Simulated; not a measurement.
Charge is removed step by step from the 5s1/2 level of Fl, starting from [Rn] 5f14 6d10 7s2 7p2. All-electron calculation, Dirac Kohn-Sham, PBEsol, spin-unpolarised, spherical densities, finite nucleus; open shells are shared between the two j in proportion to 2j + 1; Fermi nuclear charge, rms radius 6.1 fm (estimated from 0.836 A^(1/3) + 0.57 fm). Program: a radial shooting solver on a logarithmic mesh with Libxc functionals.

removed (e)  E - E(0) (eV)  eigenvalue (eV)  E minus straight line (eV)
0                    0.000          -843.10                       0.000
0.125               105.59          -846.37                      -1.479
0.25                211.59          -849.69                      -2.546
0.375               318.02          -853.06                      -3.194
0.5                 424.86          -856.46                      -3.420
0.625               532.13          -859.91                      -3.217
0.75                639.84          -863.38                      -2.583
0.875               747.98          -866.89                      -1.511
1                   856.56          -870.42                       0.000

Removing the whole electron costs 856.56 eV by Delta-SCF, against 843.10 eV from minus the eigenvalue at the starting occupation. Slater's transition state (half an electron removed) gives 856.46 eV. Integrating minus the eigenvalue over the occupation (Janak's theorem) gives 856.56 eV. The mean slope of the eigenvalue, de/dn, is 27.3 eV per electron.

Run times: 9 timed runs behind this took 0.2 to 0.21 s of wall time each (median 0.2 s), on one thread (processor not recorded).
